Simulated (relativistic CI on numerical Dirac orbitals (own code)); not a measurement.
Energy levels of Db⁶²⁺

Method of calculation: Dirac-Coulomb-Breit CI, orbitals from a KLI potential per configuration, QED by a radiative potential, unscaled Slater integrals (own radial code, finite nucleus).

Configurations in the expansion (outside the closed core [Ar] 3d10): 4s2 4p6 4d7, 4s2 4p6 4d6 4f, 4s2 4p5 4d8, 4s2 4p5 4d7 4f, 4s 4p6 4d8, 4s 4p6 4d7 4f, 4s2 4p6 4d6 5s, 4s2 4p6 4d5 4f 5s, 4s2 4p6 4d6 5p, 4s2 4p5 4d7 5s, 4s2 4p6 4d6 5f, 4s2 4p6 4d5 5s 5p, 4p6 4d8 4f, 4s2 4p6 4d6 6s, 4s 4p6 4d7 5s, 4p6 4d9, 4p5 4d10, 4p5 4d9 4f, 4s2 4p6 4d5 5s2, 4s2 4p6 4d4 4f 5s2, 4s2 4p5 4d5 4f 5s2, 4s 4p6 4d5 4f 5s2, 4p6 4d8 5s, 4p5 4d9 5s, 4p5 4d8 4f 5s, 4p6 4d7 5s2, 4p6 4d6 4f 5s2, 4p5 4d8 5s2, 4p5 4d7 4f 5s2. Double excitations out of closed p, d and f shells are left out; levels of such configurations are missing from the list, as are those of other unlisted configurations, and high levels can miss mixing partners.

The lowest level is 4s2 4p6 4d7 4F_9/2, with 52 % of that term; Hund's rules for 4s2 4p6 4d7 give 4F with J = 9/2, in agreement.

| No. | Configuration | Term | J | E (eV) | % | Lifetime (s) | jj configuration (%) |
| --- | --- | --- | --- | --- | --- | --- | --- |
| 1 | 4s2 4p6 4d7 | 4F | 9/2 | 0.000 | 52 |  | 4d5/2^3 (99) |
| 2 | 4s2 4p6 4d7 | 2P | 3/2 | 8.795 | 49 |  | 4d5/2^3 (99) |
| 3 | 4s2 4p6 4d7 | 2D | 5/2 | 14.875 | 52 | 1.33e-01 | 4d5/2^3 (99) |
| 4 | 4s2 4p6 4d7 | 4F | 7/2 | 108.691 | 81 | 5.87e-08 | 4d3/2^3 4d5/2^4 (99) |
| 5 | 4s2 4p6 4d7 | 4F | 9/2 | 112.921 | 41 | 1.08e-07 | 4d3/2^3 4d5/2^4 (99) |
| 6 | 4s2 4p6 4d7 | 4P | 3/2 | 115.652 | 38 | 6.26e-08 | 4d3/2^3 4d5/2^4 (99) |
| 7 | 4s2 4p6 4d7 | 4P | 5/2 | 117.058 | 56 | 1.08e-07 | 4d3/2^3 4d5/2^4 (99) |
| 8 | 4s2 4p6 4d7 | 2P | 1/2 | 117.862 | 51 | 8.91e-08 | 4d3/2^3 4d5/2^4 (100) |
| 9 | 4s2 4p6 4d7 | 2H | 11/2 | 118.593 | 100 | 1.25e-06 | 4d3/2^3 4d5/2^4 (100) |
| 10 | 4s2 4p6 4d7 | 2F | 7/2 | 123.946 | 62 | 5.10e-07 | 4d3/2^3 4d5/2^4 (99) |
| 11 | 4s2 4p6 4d7 | 2F | 5/2 | 125.977 | 55 | 2.49e-07 | 4d3/2^3 4d5/2^4 (99) |
| 12 | 4s2 4p6 4d7 | 2D | 3/2 | 139.696 | 88 | 1.89e-07 | 4d3/2^3 4d5/2^4 (99) |
| 13 | 4s2 4p6 4d7 | 4F | 5/2 | 222.222 | 69 | 3.36e-08 | 4d3/2^2 4d5/2^5 (99) |
| 14 | 4s2 4p6 4d7 | 4P | 3/2 | 225.093 | 37 | 3.95e-08 | 4d3/2^2 4d5/2^5 (99) |
| 15 | 4s2 4p6 4d7 | 2H | 9/2 | 228.290 | 55 | 6.36e-08 | 4d3/2^2 4d5/2^5 (100) |
| 16 | 4s2 4p6 4d7 | 4P | 1/2 | 229.111 | 51 | 5.23e-08 | 4d3/2^2 4d5/2^5 (100) |
| 17 | 4s2 4p6 4d7 | 2G | 7/2 | 229.857 | 48 | 6.33e-08 | 4d3/2^2 4d5/2^5 (99) |
| 18 | 4s2 4p6 4d7 | 2D | 5/2 | 246.971 | 63 | 5.45e-08 | 4d3/2^2 4d5/2^5 (99) |
| 19 | 4s2 4p6 4d6 4f | 4G° | 9/2 | 340.683 | 22 | 9.64e-11 | 4d5/2^2 4f5/2 (99) |
| 20 | 4s2 4p6 4d7 | 2D | 3/2 | 340.883 | 49 | 2.62e-08 | 4d3/2 4d5/2^6 (99) |
| 21 | 4s2 4p6 4d6 4f | 4F° | 7/2 | 345.283 | 20 | 5.90e-11 | 4d5/2^2 4f5/2 (98) |
| 22 | 4s2 4p6 4d6 4f | 4H° | 11/2 | 345.386 | 21 | 1.19e-09 | 4d5/2^2 4f5/2 (96) |
| 23 | 4s2 4p6 4d6 4f | 4D° | 5/2 | 347.799 | 20 | 1.17e-10 | 4d5/2^2 4f5/2 (98) |
| 24 | 4s2 4p6 4d6 4f | 4D° | 3/2 | 348.601 | 25 | 6.23e-10 | 4d5/2^2 4f5/2 (99) |
| 25 | 4s2 4p6 4d6 4f | 4D° | 1/2 | 348.821 | 55 | 1.06e-10 | 4d5/2^2 4f5/2 (98) |
| 26 | 4s2 4p6 4d6 4f | 2F° | 5/2 | 351.476 | 24 | 1.62e-10 | 4d5/2^2 4f5/2 (99) |
| 27 | 4s2 4p6 4d6 4f | 2I° | 13/2 | 351.532 | 24 | 1.35e-05 | 4d5/2^2 4f5/2 (98) |
| 28 | 4s2 4p6 4d6 4f | 4P° | 3/2 | 353.356 | 18 | 5.66e-11 | 4d5/2^2 4f5/2 (97) |
| 29 | 4s2 4p6 4d6 4f | 2H° | 9/2 | 354.903 | 23 | 2.24e-08 | 4d5/2^2 4f5/2 (98) |
| 30 | 4s2 4p6 4d6 4f | 2G° | 7/2 | 357.667 | 21 | 1.11e-09 | 4d5/2^2 4f5/2 (96) |
| 31 | 4s2 4p6 4d6 4f | 2F° | 5/2 | 370.121 | 33 | 3.70e-10 | 4d5/2^2 4f5/2 (94) |
| 32 | 4s2 4p6 4d6 4f | 4H° | 13/2 | 380.156 | 39 | 1.20e-06 | 4d5/2^2 4f7/2 (97) |
| 33 | 4s2 4p6 4d6 4f | 2F° | 7/2 | 381.250 | 29 | 3.12e-11 | 4d5/2^2 4f7/2 (96) |
| 34 | 4s2 4p6 4d6 4f | 4I° | 15/2 | 383.464 | 43 | 4.59e-06 | 4d5/2^2 4f7/2 (99) |
| 35 | 4s2 4p6 4d6 4f | 4F° | 9/2 | 384.645 | 25 | 7.33e-12 | 4d5/2^2 4f7/2 (83) |
| 36 | 4s2 4p6 4d6 4f | 4G° | 11/2 | 387.594 | 38 | 2.64e-10 | 4d5/2^2 4f7/2 (94) |
| 37 | 4s2 4p6 4d6 4f | 2P° | 1/2 | 387.729 | 29 | 1.69e-11 | 4d5/2^2 4f7/2 (82) |
| 38 | 4s2 4p6 4d6 4f | 2D° | 3/2 | 388.291 | 30 | 2.99e-11 | 4d5/2^2 4f7/2 (93) |
| 39 | 4s2 4p6 4d6 4f | 4F° | 9/2 | 391.210 | 31 | 3.16e-11 | 4d5/2^2 4f7/2 (98) |
| 40 | 4s2 4p6 4d6 4f | 2D° | 5/2 | 395.726 | 18 | 6.24e-12 | 4d5/2^2 4f7/2 (72) |
| 41 | 4s2 4p6 4d6 4f | 4G° | 11/2 | 399.090 | 22 | 1.37e-12 | 4d5/2^2 4f7/2 (76) |
| 42 | 4s2 4p6 4d6 4f | 2F° | 7/2 | 405.783 | 20 | 3.45e-12 | 4d5/2^2 4f7/2 (63) |
| 43 | 4s2 4p6 4d6 4f | 2D° | 3/2 | 405.976 | 24 | 1.57e-12 | 4d5/2^2 4f7/2 (89) |
| 44 | 4s2 4p6 4d6 4f | 2F° | 5/2 | 406.283 | 20 | 2.78e-12 | 4d5/2^2 4f7/2 (81) |
| 45 | 4s2 4p6 4d6 4f | 2F° | 7/2 | 408.829 | 27 | 1.04e-11 | 4d5/2^2 4f7/2 (95) |

Energies count from the lowest computed level; ° marks odd parity; lifetimes are radiative, by E1, M1, E2, M2, E3 decay to levels of this space only; some are left blank where a channel outside the calculation adds to the decay or the decay crosses a small, uncertain gap. Filled j subshells are mostly left out of the jj labels.

The mean weight of the leading LS term, summed over parents, in these 45 levels is 40 %, and that of the leading jj configuration (from the same eigenvectors) 95 %, so jj coupling describes them better and the LS labels are nominal.

At this charge energies of transitions that change n are usually good to better than 1 %, and those within a shell (Δn = 0) to a few per cent.

LS names give the leading component of a level, which can be under half, so a name can repeat, a term be missing and a line seem to break the LS rules.

Time and hardware: the calculation behind this took 12 s of wall time on one thread of Arm Neoverse V2. The host was shared with other jobs, which can slow a run.
